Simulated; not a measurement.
Bk14+, configuration [Hg] 5f2 6p1 (the NIST ground configuration). Method: Dirac Kohn-Sham, exchange-only PBE, spin-unpolarised, spherical densities, finite nucleus; open shells fill j = l - 1/2 first; Fermi nuclear charge, rms radius 5.82 fm (estimated from 0.836 A^(1/3) + 0.57 fm); computed with a radial shooting solver on a logarithmic mesh with Libxc functionals.

Spin-orbit splittings of the eigenvalues, e(l+1/2) - e(l-1/2), with zeta = 2 splitting/(2l+1) and mean radii in bohr:

shell  occ.  splitting (eV)  zeta (eV)  <r> j=l-1/2  <r> j=l+1/2
2p        6            4996       3331      0.04177      0.05270
3p        6               ?          ?       0.1271       0.1466
3d       10           229.4      91.74       0.1260       0.1317
4p        6           313.1      208.7       0.2907       0.3284
4d       10           56.54      22.62       0.3229       0.3339
4f       14           15.43      4.410       0.3179       0.3232
5p        6           81.36      54.24       0.6147       0.6884
5d       10           12.85      5.141       0.7436       0.7660
5f        2           2.514     0.7183       0.9084       0.9198
6p        1           23.02      15.35        1.218        1.338

Estimate the 3p splitting.

Answer. 1167 eV (zeta = 778.1 eV).

Run time: the run behind this took 0.19 s (wall time) on one thread (processor not recorded).
